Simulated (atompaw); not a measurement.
Building the PAW (atompaw) potential for hydrogen (PBE, scalar-relativistic).

The input file (atompaw 4.2.0.5):

```
H 1
GGA-PBE scalarrelativistic loggrid 1500 logderivrange -2 5 176
1 0 0 0 0 0
1 0 1
0 0 0
v
1
1.70 1.30 1.30 1.20
y
0.4
n
y
0.05
y
0.9
n
custom polynom2 7 10 vanderbiltortho sinc
2 0 vpsmatchnc
1.70
1.70
1.25
1.25
PWSCFOUT
UPFDX 0.0125d0 UPFXMIN -7.d0 UPFZMESH 1.d0
END
```

Command:

```bash
atompaw < H.input > H.log
```

The program printed (summary file):

```
Completed calculations for H (AE)

 Exchange-correlation type: GGA, Perdew-Burke-Ernzerhof

 Radial integration grid is logarithmic
 r0 =   6.3033849E-03 h =   6.3033849E-03   n =      1500 rmax =   8.0000000E+01

 Scalar relativistic calculation

 AEatom converged in  19 iterations
   nz     =   1.00
   delta  =       3.489477970278E-18

 All Electron Orbital energies:
  n  l      occupancy      energy
  1  0      1.0000000E+00 -4.7720390E-01

 Total energy
   Total                    :       -0.91786924245381

 ---
 Completed calculations for H (SC)

 Exchange-correlation type: GGA, Perdew-Burke-Ernzerhof

 Radial integration grid is logarithmic
 r0 =   6.3033849E-03 h =   6.3033849E-03   n =      1500 rmax =   8.0000000E+01

 Scalar relativistic calculation

 SCatom converged in   1 iterations
   nz     =   1.00
   delta  =       3.609819067908E-20

 Valence Electron Orbital energies:
  n  l      occupancy      energy
   1  0      1.0000000E+00 -4.7720390E-01

 Total energy
   Total                    :       -0.91786924245381
   Valence                  :       -0.91786924245381

 PAW parameters:
       lmax =            1
         rc =    1.6938819466090866
        irc =          889
   rc_shape =    1.2984252790323771
    rc_vloc =    1.2984252790323771
    rc_core =    1.1957738572326919
   Vloc: VPS match (norm-conservation) with l= 2;e=   0.0000E+00
   Projector type: improved polynomial pseudization + Vanderbilt ortho.
   Sinc^2 compensation charge shape zeroed at   1.2984E+00

 Number of basis functions     4
 No.   n  nodes  l      Energy         Cp coeff         Occ
  1    1    0    0   -0.4772039E+00 -0.2141061E+03  0.1000000E+01
  2  999    1    0    0.4000000E+00 -0.6940836E+01  0.0000000E+00
  3  999    0    1    0.5000000E-01 -0.3435392E+04  0.0000000E+00
  4  999    1    1    0.9000000E+00 -0.1859760E+04  0.0000000E+00

 Eigenvalues of overlap operator (in the basis of projectors):
    1        1.31850175E-01
    2        5.04644793E+00
    3        2.73400723E+02
    4        2.11933323E+04

 Orbital leakage outside PAW augmentation regions
   orb  is_core?  %out_of_sphere
   1 0    F          39.26

 Summary of PAW energies
   Total valence energy     :     -0.91787083503940
   Smooth energy            :      0.50376741757851
   One center               :     -1.42163825261791
   Smooth kinetic           :      0.65440254124832
   Vloc energy              :     -0.08568657521248
   Smooth exch-corr         :     -0.42220617659439
   One-center xc            :     -0.08052361241273
```

The run took about 0.26 s on one core of a shared server CPU.
